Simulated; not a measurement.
Np I, 93 electrons, occupied as [Rn] 5f4 6d1 7s2 (the NIST ground configuration).

Method: non-relativistic Kohn-Sham, Slater X-alpha with alpha = 0.624, spin-polarised, spherical densities, point nucleus; open shells are filled with parallel spins first (spin-orbit coupling, left out, can overturn this in heavy ions); relativity is left out, which matters for an element this heavy; computed with a radial shooting solver on a logarithmic mesh with Libxc functionals.

Energy parts (eV):
total: -715351.37
kinetic: 715351.37
electron-nucleus: -1698200.92
Hartree: 278257.39
exchange: -10759.21

Orbitals (lengths in bohr, moments of r in powers of bohr):
orbital  occ.  eigenvalue (eV)   <1/r>
1s down     1        -102620.0   92.38
1s up       1        -102620.0   92.38
2s up       1        -17826.38   21.91
2s down     1        -17826.32   21.91
2p up       3        -17254.84   21.96
2p down     3        -17254.80   21.96
3s up       1        -4502.515   8.631
3s down     1        -4502.004   8.632
3p up       3        -4221.874   8.599
3p down     3        -4221.399   8.600
3d up       5        -3696.196   8.552
3d down     5        -3695.829   8.553
4s up       1        -1137.334   3.912
4s down     1        -1137.035   3.912
4p up       3        -1007.567   3.837
4p down     3        -1007.256   3.838
4d up       5        -765.1908   3.689
4d down     5        -764.8419   3.689
4f up       7        -429.0777   3.455
4f down     7        -428.6025   3.456
5s up       1        -247.5437   1.822
5s down     1        -245.4616   1.826
5p up       3        -197.1069   1.732
5p down     3        -194.9090   1.737
5d up       5        -108.9065   1.530
5d down     5        -106.4734   1.535
6s up       1         -36.1565  0.7795
6s down     1         -33.9394  0.7718
6p up       3         -22.0518  0.6870
6p down     3         -20.0900  0.6772
5f up       4         -10.1635   1.048
5f down     0          -7.5975   1.040
6d up       1          -3.0913  0.4381
7s up       1          -2.8815  0.2676
7s down     1          -2.3574  0.2482
6d down     0          -1.9207  0.4067

The highest occupied level is 7s down at -2.357 eV. The configuration is held as typed, so some empty levels lie below it. The electron density at the nucleus is 5.798e+05 e/bohr^3.

Timing: the run behind this took 0.35 s of wall time on one thread (processor not recorded).
